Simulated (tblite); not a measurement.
Record of a relaxation.

Compound: C6H7O3 (doublet state).
SMILES with atom numbers: `[O:1]=[CH:2][O:3][C@@H:4]1[CH2:5][CH:6][C@H:7]2[O:8][C@@H:9]12` (hydrogens: H10 on C2; H11 on C4; H12, H13 on C5; H14 on C6; H15 on C7; H16 on C9)
Bond orders are those of one Lewis drawing.

Computed with GFN2-xTB (tblite), gas phase: L-BFGS steps from a force-field or distance-geometry start until the largest atomic force falls under 0.01 eV/Å. 10 of its 80 geometries are shown.

Step 0: E = -774.5679 eV, largest atomic force 5.775 eV/Å
```
atom  x, y, z in Å  |  force x, y, z in eV/Å
O1      2.927   -1.242    0.171   -1.262   4.569  -0.291
C2      2.542   -0.029    0.106   -0.823  -5.704   0.378
O3      1.217    0.290    0.059    2.392   0.498   0.260
C4      0.165   -0.671    0.045    0.628  -2.080   0.148
C5     -0.600   -0.386   -1.218    0.563   1.366  -0.278
C6     -1.128    1.009   -0.860   -2.249  -1.612  -0.152
C7     -1.329    1.002    0.618    1.708   0.651   0.798
O8     -2.067   -0.073    1.052   -0.964  -0.701  -0.138
C9     -0.723   -0.288    1.192    0.566   1.885   0.120
H10     3.259    0.774    0.117   -0.273   0.554  -0.080
H11     0.539   -1.701    0.102    0.319   0.074   0.012
H12    -1.399   -1.112   -1.433    0.369   0.291  -0.053
H13     0.138   -0.284   -2.044   -0.683  -0.368   0.192
H14    -2.093    1.125   -1.382    0.671   0.950  -0.071
H15    -1.125    1.883    1.247   -0.899  -0.288  -0.389
H16    -0.331   -0.288    2.217   -0.064  -0.085  -0.456
```

Step 9: E = -775.7151 eV, largest atomic force 0.548 eV/Å
```
atom  x, y, z in Å  |  force x, y, z in eV/Å
O1      2.986   -1.300    0.166   -0.075   0.318  -0.013
C2      2.559   -0.182    0.129    0.301  -0.080  -0.028
O3      1.315    0.215    0.090   -0.103   0.181  -0.233
C4      0.215   -0.712    0.046   -0.123   0.265   0.024
C5     -0.599   -0.352   -1.214   -0.054   0.011   0.124
C6     -1.272    0.941   -0.838   -0.050  -0.369   0.402
C7     -1.337    1.017    0.638    0.071  -0.311  -0.011
O8     -2.003   -0.154    1.119   -0.265  -0.057  -0.092
C9     -0.627   -0.172    1.196   -0.099   0.349  -0.005
H10     3.144    0.763    0.114    0.325  -0.355   0.058
H11     0.621   -1.723    0.121   -0.282  -0.074  -0.051
H12    -1.317   -1.158   -1.446    0.058   0.222   0.101
H13     0.057   -0.257   -2.086   -0.061   0.086   0.087
H14    -2.056    1.382   -1.436    0.328   0.023  -0.030
H15    -1.452    1.959    1.180   -0.175  -0.480  -0.162
H16    -0.241   -0.258    2.208    0.203   0.271  -0.172
```

Step 18: E = -776.0246 eV, largest atomic force 0.338 eV/Å
```
atom  x, y, z in Å  |  force x, y, z in eV/Å
O1      2.985   -1.396    0.175   -0.005   0.052   0.033
C2      2.643   -0.254    0.107   -0.021  -0.188   0.026
O3      1.416    0.211   -0.008   -0.113   0.082  -0.039
C4      0.247   -0.634    0.038   -0.063   0.198   0.057
C5     -0.626   -0.321   -1.196    0.031  -0.109  -0.003
C6     -1.438    0.858   -0.803    0.054   0.110  -0.089
C7     -1.559    0.903    0.636    0.100  -0.091   0.073
O8     -1.916   -0.353    1.225   -0.055   0.065  -0.131
C9     -0.565   -0.067    1.200   -0.141   0.148   0.040
H10     3.330    0.620    0.139   -0.098  -0.209  -0.076
H11     0.496   -1.697    0.142    0.204   0.202  -0.013
H12    -1.283   -1.178   -1.394    0.084  -0.050  -0.036
H13    -0.011   -0.149   -2.078   -0.019   0.013  -0.042
H14    -1.752    1.624   -1.486   -0.035  -0.051   0.134
H15    -1.913    1.802    1.137    0.106  -0.313   0.069
H16    -0.063    0.040    2.154   -0.029   0.141  -0.004
```

Step 26: E = -776.0773 eV, largest atomic force 0.252 eV/Å
```
atom  x, y, z in Å  |  force x, y, z in eV/Å
O1      2.912   -1.448    0.202   -0.095   0.049   0.021
C2      2.631   -0.292    0.099    0.059  -0.035   0.010
O3      1.434    0.247   -0.028   -0.018   0.027   0.010
C4      0.265   -0.581    0.041   -0.006   0.049   0.000
C5     -0.620   -0.309   -1.197    0.028  -0.035  -0.020
C6     -1.462    0.856   -0.812    0.073  -0.139   0.197
C7     -1.601    0.868    0.629    0.032  -0.024  -0.001
O8     -1.893   -0.405    1.200   -0.064  -0.019   0.043
C9     -0.563   -0.040    1.199    0.042   0.110  -0.030
H10     3.360    0.536    0.099    0.086  -0.056  -0.056
H11     0.563   -1.627    0.156    0.010   0.006  -0.017
H12    -1.240   -1.193   -1.389   -0.009  -0.024   0.040
H13    -0.019   -0.137   -2.087    0.054   0.081  -0.029
H14    -1.725    1.656   -1.466   -0.108   0.085  -0.039
H15    -1.973    1.710    1.196   -0.059   0.036  -0.127
H16    -0.078    0.168    2.146   -0.024  -0.110  -0.004
```

Step 35: E = -776.0991 eV, largest atomic force 0.137 eV/Å
```
atom  x, y, z in Å  |  force x, y, z in eV/Å
O1      2.835   -1.481    0.240    0.036  -0.035   0.021
C2      2.633   -0.313    0.093    0.027  -0.012  -0.009
O3      1.462    0.284   -0.030   -0.021  -0.046  -0.002
C4      0.285   -0.536    0.045   -0.018   0.001   0.017
C5     -0.601   -0.289   -1.198    0.010  -0.006   0.020
C6     -1.485    0.842   -0.811    0.054  -0.020   0.124
C7     -1.625    0.850    0.628   -0.003   0.034   0.021
O8     -1.875   -0.428    1.205   -0.049  -0.017  -0.028
C9     -0.556   -0.016    1.203    0.012   0.054  -0.029
H10     3.422    0.454    0.035    0.019   0.015  -0.020
H11     0.594   -1.579    0.162   -0.021  -0.006  -0.004
H12    -1.196   -1.193   -1.375    0.030  -0.008  -0.031
H13    -0.003   -0.096   -2.088    0.005   0.041   0.014
H14    -1.769    1.653   -1.445   -0.063  -0.001  -0.067
H15    -2.043    1.691    1.164   -0.028  -0.007   0.013
H16    -0.086    0.167    2.162    0.011   0.012  -0.040
```

Step 44: E = -776.1126 eV, largest atomic force 0.108 eV/Å
```
atom  x, y, z in Å  |  force x, y, z in eV/Å
O1      2.828   -1.512    0.293    0.029  -0.052   0.006
C2      2.653   -0.349    0.088   -0.031  -0.001  -0.013
O3      1.494    0.275   -0.026   -0.048  -0.051   0.004
C4      0.296   -0.512    0.057   -0.035  -0.001   0.023
C5     -0.574   -0.251   -1.192    0.014  -0.007   0.006
C6     -1.485    0.857   -0.802    0.008  -0.048   0.086
C7     -1.636    0.863    0.637    0.013  -0.022  -0.001
O8     -1.872   -0.432    1.192    0.010  -0.024   0.023
C9     -0.559    0.006    1.206    0.029   0.048   0.001
H10     3.460    0.389   -0.049    0.008   0.027   0.031
H11     0.574   -1.565    0.180    0.009   0.024  -0.011
H12    -1.138   -1.167   -1.412   -0.003   0.033  -0.051
H13     0.038   -0.015   -2.062    0.006   0.014  -0.009
H14    -1.908    1.564   -1.482   -0.057   0.041   0.006
H15    -2.081    1.681    1.190    0.034  -0.026  -0.099
H16    -0.099    0.175    2.171    0.011   0.043  -0.001
```

Step 53: E = -776.1217 eV, largest atomic force 0.075 eV/Å
```
atom  x, y, z in Å  |  force x, y, z in eV/Å
O1      2.826   -1.555    0.325    0.000  -0.017  -0.008
C2      2.670   -0.395    0.091   -0.066   0.033  -0.014
O3      1.523    0.253   -0.030   -0.069  -0.016   0.001
C4      0.301   -0.493    0.062   -0.038  -0.024  -0.003
C5     -0.555   -0.219   -1.196    0.008  -0.006  -0.020
C6     -1.515    0.842   -0.796   -0.027  -0.026   0.014
C7     -1.657    0.847    0.640    0.025   0.038   0.009
O8     -1.843   -0.445    1.220    0.006   0.007   0.029
C9     -0.546    0.041    1.210    0.021   0.014  -0.007
H10     3.484    0.330   -0.076    0.039  -0.017   0.052
H11     0.544   -1.553    0.193    0.029  -0.004  -0.010
H12    -1.088   -1.133   -1.489    0.045  -0.020   0.020
H13     0.078    0.071   -2.035   -0.001   0.047  -0.023
H14    -2.021    1.503   -1.466   -0.003  -0.001  -0.038
H15    -2.127    1.662    1.172    0.001  -0.005   0.013
H16    -0.083    0.254    2.165    0.030  -0.002  -0.016
```

Step 61: E = -776.1304 eV, largest atomic force 0.077 eV/Å
```
atom  x, y, z in Å  |  force x, y, z in eV/Å
O1      2.790   -1.591    0.319    0.022   0.017  -0.002
C2      2.661   -0.424    0.104   -0.004  -0.009  -0.002
O3      1.529    0.243   -0.038   -0.012  -0.015   0.018
C4      0.297   -0.487    0.052   -0.007   0.017  -0.021
C5     -0.550   -0.205   -1.209   -0.018   0.001  -0.020
C6     -1.571    0.794   -0.795   -0.005   0.004   0.006
C7     -1.666    0.840    0.645    0.019   0.009   0.017
O8     -1.814   -0.430    1.282    0.016  -0.043  -0.028
C9     -0.526    0.070    1.206    0.005   0.013  -0.013
H10     3.495    0.289   -0.019   -0.002  -0.034   0.022
H11     0.526   -1.551    0.185    0.008   0.040  -0.001
H12    -1.012   -1.134   -1.567   -0.010   0.026   0.020
H13     0.090    0.165   -2.015   -0.035   0.015   0.002
H14    -2.099    1.445   -1.462    0.031  -0.069   0.015
H15    -2.136    1.660    1.169    0.004   0.030  -0.013
H16    -0.024    0.326    2.131   -0.012  -0.001   0.001
```

Step 70: E = -776.1328 eV, largest atomic force 0.027 eV/Å
```
atom  x, y, z in Å  |  force x, y, z in eV/Å
O1      2.773   -1.621    0.332   -0.012   0.024  -0.001
C2      2.666   -0.452    0.112    0.015  -0.014  -0.011
O3      1.548    0.237   -0.040    0.002  -0.008   0.005
C4      0.304   -0.469    0.047   -0.003   0.002  -0.005
C5     -0.542   -0.182   -1.214   -0.005   0.000   0.000
C6     -1.595    0.775   -0.790   -0.001   0.012  -0.005
C7     -1.673    0.838    0.649    0.022   0.010  -0.002
O8     -1.792   -0.430    1.297   -0.002  -0.025   0.002
C9     -0.514    0.094    1.203    0.001  -0.011  -0.004
H10     3.515    0.241   -0.009    0.012  -0.002   0.020
H11     0.518   -1.535    0.184   -0.006   0.011  -0.001
H12    -0.970   -1.113   -1.606   -0.002   0.004   0.012
H13     0.090    0.236   -2.003   -0.002  -0.012   0.002
H14    -2.175    1.369   -1.466   -0.015   0.001   0.004
H15    -2.150    1.658    1.168   -0.002  -0.002  -0.003
H16    -0.009    0.361    2.123   -0.001   0.009  -0.013
```

Step 79: E = -776.1336 eV, largest atomic force 0.007 eV/Å
```
atom  x, y, z in Å  |  force x, y, z in eV/Å
O1      2.770   -1.622    0.325   -0.004  -0.001   0.004
C2      2.667   -0.451    0.117    0.002  -0.003   0.000
O3      1.551    0.240   -0.041   -0.001  -0.002  -0.002
C4      0.306   -0.465    0.041   -0.002  -0.001   0.001
C5     -0.545   -0.181   -1.217    0.001   0.000  -0.002
C6     -1.593    0.782   -0.791   -0.003   0.000  -0.006
C7     -1.668    0.840    0.649    0.003   0.004  -0.003
O8     -1.788   -0.432    1.294   -0.001  -0.001  -0.001
C9     -0.510    0.094    1.199   -0.002  -0.001   0.002
H10     3.520    0.242    0.020    0.000   0.006  -0.001
H11     0.520   -1.531    0.176    0.002   0.002   0.001
H12    -0.981   -1.114   -1.595   -0.005   0.004   0.001
H13     0.082    0.226   -2.014    0.003   0.001   0.001
H14    -2.189    1.363   -1.464    0.002  -0.004   0.004
H15    -2.146    1.657    1.171   -0.002   0.000   0.002
H16    -0.005    0.362    2.118    0.006  -0.001  -0.002
```

**Question.** Summarise the path.

**Answer.** The energy falls by 1.5657 eV from step 0 to step 79; nine tenths of that is first reached at step 16. It falls at every step. The largest force goes from 5.775 to 0.007 eV/Å. Among the bonds O1=C2 changes most, from 1.274 to 1.194 Å; the atoms move by 0.504 Å rms after alignment.

**Question.** Follow the three bonds and two angles with the largest change from start to end.

**Answer.** 
```
step  E above end (eV)  largest force (eV/Å)  O1=C2 (Å)  C7–O8 (Å)  C7–C9 (Å)  C5–C6–H14 (°)  C7–C6–H14 (°)
   0            1.5657                 5.775      1.274      1.374      1.536          106.6          110.5
   3            0.7944                 1.097      1.204      1.415      1.468          112.6          116.8
   7            0.5162                 0.490      1.192      1.425      1.483          121.4          121.0
  10            0.3738                 0.626      1.196      1.433      1.486          122.5          120.0
  14            0.1921                 0.493      1.191      1.434      1.478          126.0          123.4
  17            0.1216                 0.317      1.195      1.432      1.500          124.8          125.4
  21            0.0854                 0.200      1.192      1.429      1.488          123.9          126.2
  24            0.0647                 0.188      1.194      1.429      1.489          124.8          125.7
  27            0.0520                 0.198      1.194      1.424      1.492          124.5          125.3
  31            0.0405                 0.183      1.194      1.425      1.488          125.7          123.7
  34            0.0358                 0.118      1.194      1.425      1.491          125.8          123.8
  38            0.0310                 0.106      1.194      1.425      1.490          125.1          125.0
  41            0.0249                 0.105      1.195      1.428      1.488          124.8          125.7
  45            0.0195                 0.107      1.193      1.429      1.488          124.7          126.2
  48            0.0161                 0.078      1.194      1.430      1.487          124.9          125.8
  52            0.0127                 0.069      1.194      1.429      1.487          125.3          125.3
  55            0.0098                 0.085      1.193      1.430      1.484          125.5          124.7
  58            0.0061                 0.093      1.195      1.431      1.484          125.2          124.5
  62            0.0027                 0.065      1.193      1.429      1.485          124.9          124.8
  65            0.0013                 0.049      1.194      1.432      1.483          124.4          125.1
  69            0.0009                 0.028      1.194      1.430      1.484          124.2          125.2
  72            0.0005                 0.026      1.194      1.431      1.483          124.2          125.2
  76            0.0001                 0.025      1.194      1.431      1.483          124.3          125.2
  79            0.0000                 0.007      1.194      1.431      1.483          124.4          125.2
```

What follows is the cost of the whole relaxation. On an Arm Neoverse V2 with one thread, shared host, this took 0.37 s of wall time.
